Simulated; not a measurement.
Species: Th V. Configuration: [Rn].

Method: scalar-relativistic Kohn-Sham, r2SCAN, spin-polarised, spherical densities, finite nucleus; meta-GGA in the generalised Kohn-Sham scheme; Fermi nuclear charge, rms radius 5.7848 fm; computed with a radial shooting solver on a logarithmic mesh with Libxc functionals.

Energy parts (eV):
part                       energy
total                  -719313.04
kinetic                 837600.33
electron-nucleus      -1810318.74
Hartree                 265728.39
exchange-correlation    -12323.02

Orbitals (lengths in bohr, moments of r in powers of bohr; <r^-3> diverges for s and p1/2):
[
 {"orbital": "1s", "occ.": "2", "eigenvalue (eV)": "-110070.1", "<r^-3>": "-"},
 {"orbital": "2s", "occ.": "2", "eigenvalue (eV)": "-20474.56", "<r^-3>": "-"},
 {"orbital": "2p", "occ.": "6", "eigenvalue (eV)": "-17147.49", "<r^-3>": "43300"},
 {"orbital": "3s", "occ.": "2", "eigenvalue (eV)": "-5171.204", "<r^-3>": "-"},
 {"orbital": "3p", "occ.": "6", "eigenvalue (eV)": "-4238.664", "<r^-3>": "10440"},
 {"orbital": "3d", "occ.": "10", "eigenvalue (eV)": "-3397.851", "<r^-3>": "1179"},
 {"orbital": "4s", "occ.": "2", "eigenvalue (eV)": "-1333.668", "<r^-3>": "-"},
 {"orbital": "4p", "occ.": "6", "eigenvalue (eV)": "-1027.581", "<r^-3>": "2707"},
 {"orbital": "4d", "occ.": "10", "eigenvalue (eV)": "-707.7619", "<r^-3>": "277.7"},
 {"orbital": "4f", "occ.": "14", "eigenvalue (eV)": "-365.9324", "<r^-3>": "61.06"},
 {"orbital": "5s", "occ.": "2", "eigenvalue (eV)": "-320.5929", "<r^-3>": "-"},
 {"orbital": "5p", "occ.": "6", "eigenvalue (eV)": "-227.4143", "<r^-3>": "614.0"},
 {"orbital": "5d", "occ.": "10", "eigenvalue (eV)": "-125.6067", "<r^-3>": "51.03"},
 {"orbital": "6s", "occ.": "2", "eigenvalue (eV)": "-79.2603", "<r^-3>": "-"},
 {"orbital": "6p", "occ.": "6", "eigenvalue (eV)": "-55.5511", "<r^-3>": "111.5"},
 {"orbital": "5f", "occ.": "0", "eigenvalue (eV)": "-35.3197", "<r^-3>": "5.015"},
 {"orbital": "6d", "occ.": "0", "eigenvalue (eV)": "-30.5820", "<r^-3>": "7.528"},
 {"orbital": "7s", "occ.": "0", "eigenvalue (eV)": "-27.2612", "<r^-3>": "-"}
]

The highest occupied level is 6p at -55.551 eV. Summed over all electrons, <r^2> = 47.47 bohr^2, which gives a Langevin (diamagnetic) susceptibility term of -37.6 x 10^-6 cm^3/mol. For comparison, the ionisation energy in NIST's Atomic Spectra Database is 58 eV (theoretical). In exact Kohn-Sham theory the highest level is minus the ionisation energy, but local and semilocal functionals leave it too shallow, through self-interaction and a potential that decays too fast; potentials with the right tail come closer. The density falls to 0.001 e/bohr^3 at r = 3.48 bohr.

Beside tabulated values, note that scalar-relativistic runs lack spin-orbit coupling.

The calculation behind this took 0.28 s (wall time) on one thread (processor not recorded).
